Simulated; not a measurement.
Geometry (Å), basis 6-31G:
```xyz
19

C      3.24007     0.13600    -0.06356
C      1.90270    -0.42679     0.40559
C      0.71583     0.29185    -0.23823
C     -0.62962    -0.28105     0.24746
C     -1.74752     0.45324    -0.41923
O     -3.10284    -0.12618     0.13506
H      3.35484     0.03543    -1.14460
H      4.06838    -0.39177     0.40865
H      3.33398     1.19427     0.18759
H      1.82551    -0.34237     1.49330
H      1.84643    -1.49377     0.17098
H      0.78196     0.20422    -1.32653
H      0.76255     1.35863    -0.00173
H     -0.70565    -0.17525     1.33148
H     -0.67306    -1.34652    -0.00105
H     -1.80716     0.31423    -1.49586
H     -1.83354     1.49840    -0.13699
H     -3.11678    -1.10140     0.14678
H     -3.90345     0.21580    -0.30471
```

Output of a run of the program:

```
WARN dft: RAYON_NUM_THREADS=12 ignored (pool sized by the plan → 12); use --threads N
Functional definition: HF
integrals: 0.09 GiB planned
1126 factors; integrals over basis functions are off by at most 2.5e-4 eV
0.34 GiB of device memory are held for the factors and their scratch space
mean field: 0.34 GiB planned
mean field evaluation 1: about -7380.3286 eV, gradient 4.2e1 eV
mean field evaluation 2: about -7380.3204 eV, gradient 4.2e1 eV
mean field evaluation 4: about -7384.8679 eV, gradient 3.5e0 eV
mean field evaluation 8: about -7384.9074 eV, gradient 2.6e-4 eV
mean field evaluation 16: about -7384.9171 eV, gradient 2.6e-1 eV
mean field -7384.90744742 eV, -271.3903430226 hartree, gradient 9.3e-6 eV, S^2 0.000000; 0 other end points of the search recorded, 0 dependent functions left out
6 core orbitals not correlated
reference -7384.90744742 eV, -271.3903430226 hartree; 19, 19 occupied and 55, 55 virtual orbitals, 1126 factors
second order -15.66128144 eV of doubles, -0.00000000 eV of singles
coupled cluster: 0.68 GiB planned
cycle   1  -16.80858149 eV  change    -1.1e0 eV  update   9.1e-2
cycle   2  -17.41217827 eV  change   -6.0e-1 eV  update   3.1e-2
cycle   3  -17.51600448 eV  change   -1.0e-1 eV  update   1.0e-2
cycle   4  -17.52197595 eV  change   -6.0e-3 eV  update   2.7e-3
cycle   5  -17.52276446 eV  change   -7.9e-4 eV  update   9.6e-4
cycle   6  -17.52292163 eV  change   -1.6e-4 eV  update   3.0e-4
cycle   7  -17.52281199 eV  change    1.1e-4 eV  update   1.1e-4
cycle   8  -17.52277422 eV  change    3.8e-5 eV  update   4.8e-5
cycle   9  -17.52277447 eV  change   -2.5e-7 eV  update   1.7e-5
perturbative correction -0.37433199 eV, -0.0137564469 hartree
Total energy: -7402.80455388 eV, -272.0480495539 hartree
```

Q: Write an input that produces this run.

A: This is not unique; one that fits is 
Input:
```yaml
crystal:
  periodic: [false, false, false]
  atoms:
    - {symbol: C, position_ang: [3.24006760, 0.13599827, -0.06355691]}
    - {symbol: C, position_ang: [1.90269707, -0.42678872, 0.40558890]}
    - {symbol: C, position_ang: [0.71582980, 0.29185486, -0.23822641]}
    - {symbol: C, position_ang: [-0.62961883, -0.28104514, 0.24745518]}
    - {symbol: C, position_ang: [-1.74751904, 0.45324202, -0.41922968]}
    - {symbol: O, position_ang: [-3.10284405, -0.12618422, 0.13506379]}
    - {symbol: H, position_ang: [3.35483581, 0.03543161, -1.14460053]}
    - {symbol: H, position_ang: [4.06838204, -0.39176903, 0.40865056]}
    - {symbol: H, position_ang: [3.33398185, 1.19427245, 0.18759025]}
    - {symbol: H, position_ang: [1.82551154, -0.34236717, 1.49330429]}
    - {symbol: H, position_ang: [1.84643344, -1.49376747, 0.17097681]}
    - {symbol: H, position_ang: [0.78196172, 0.20421545, -1.32653039]}
    - {symbol: H, position_ang: [0.76254538, 1.35862925, -0.00173037]}
    - {symbol: H, position_ang: [-0.70564547, -0.17524553, 1.33148346]}
    - {symbol: H, position_ang: [-0.67306013, -1.34651574, -0.00105063]}
    - {symbol: H, position_ang: [-1.80715886, 0.31422619, -1.49586046]}
    - {symbol: H, position_ang: [-1.83354116, 1.49839514, -0.13699471]}
    - {symbol: H, position_ang: [-3.11678443, -1.10139733, 0.14677807]}
    - {symbol: H, position_ang: [-3.90344902, 0.21579799, -0.30471309]}
basis:
  gaussian:
    orbitals: 6-31G
total_charge: 1
magnetization: {spin_polarized: false}
correlation: {method: ccsd_t, electrons: outside_noble_gas}
```
